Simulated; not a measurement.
OsCp(CO)2(CH2Ph) (C14H12O2Os). Total charge 0; singlet. Geometry PBE-D4/def2-SVP, basis def2-TZVP.

```xyz
29

C    -0.936   -1.381   -3.316
C    -2.160   -0.763   -2.913
C    -2.595   -1.388   -1.682
C    -1.629   -2.388   -1.343
C    -0.600   -2.393   -2.338
C    -1.089    1.419   -0.809
C     1.192    0.272   -1.561
C    -0.113   -0.770    0.792
C     0.643    0.264    1.562
C     2.055    0.268    1.591
C     2.765    1.251    2.295
C     2.077    2.257    2.993
C     0.673    2.263    2.983
C    -0.033    1.279    2.278
O    -1.473    2.493   -0.556
O     2.289    0.601   -1.796
Os   -0.566   -0.313   -1.291
H    -0.360   -1.143   -4.218
H    -2.689    0.031   -3.452
H    -3.513   -1.160   -1.128
H    -1.659   -3.029   -0.453
H     0.266   -3.064   -2.370
H     0.457   -1.722    0.765
H    -1.095   -0.963    1.271
H     2.606   -0.516    1.046
H     3.866    1.230    2.300
H     2.633    3.029    3.545
H     0.121    3.042    3.531
H    -1.134    1.294    2.276
```

| run | HOMO (eV) | LUMO (eV) |
| --- | --- | --- |
| A | -6.07 | -0.76 |
| B | -5.33 | -1.53 |
| C | -8.08 | 1.35 |
| D | -5.20 | -1.72 |

In the def2 sets Os takes a core potential; there is no spin–orbit coupling. Single mean-field runs in def2-TZVP are fitted with def2-universal-jkfit. No other spin state of charge 0 was run. Another isomer (singlet) lies 0.16 eV lower at PBE0-D4/def2-TZVP; other spin states weren't run for this one.

Q: The runs used PBE, PBE0, r2SCAN, ωB97X-V. Estimate which is which.

A: A PBE0 (25 % exact exchange); B r2SCAN (0 % exact exchange); C ωB97X-V (range-separated); D PBE (0 % exact exchange). Exact exchange lowers occupied and raises empty levels; among semilocal functionals meta-GGAs tend to open the gap a little, and such runs are hard to tell apart. The gap grows from 3.48 eV (PBE) to 9.44 eV (ωB97X-V). The restricted singlet is unstable towards broken spin symmetry in Hartree–Fock (as tested in another run); at PBE0-D4/def2-TZVP, r2SCAN-D4/def2-TZVP, ωB97X-V/def2-TZVP, PBE-D4/def2-TZVP this wasn't settled.

Wall time of the runs with 29 atoms in the input: PBE0-D4/def2-TZVP single point, 12 s; wB97X-V/def2-TZVP single point, 13 s; r2SCAN-D4/def2-TZVP single point, 13 s; PBE-D4/def2-TZVP single point, 14 s. They ran on one NVIDIA H100 GPU, with 2 threads of AMD EPYC 7R13. Launch command: `dft run in.yaml --threads 2 --pin off --events-out ev --progress --plain --max-ram 32768MiB --backend cuda --devices 0, --max-vram 18GiB`. Each time covers all that its run computed. The hosts and some GPUs were shared, so the times are rough. The program was a development build.
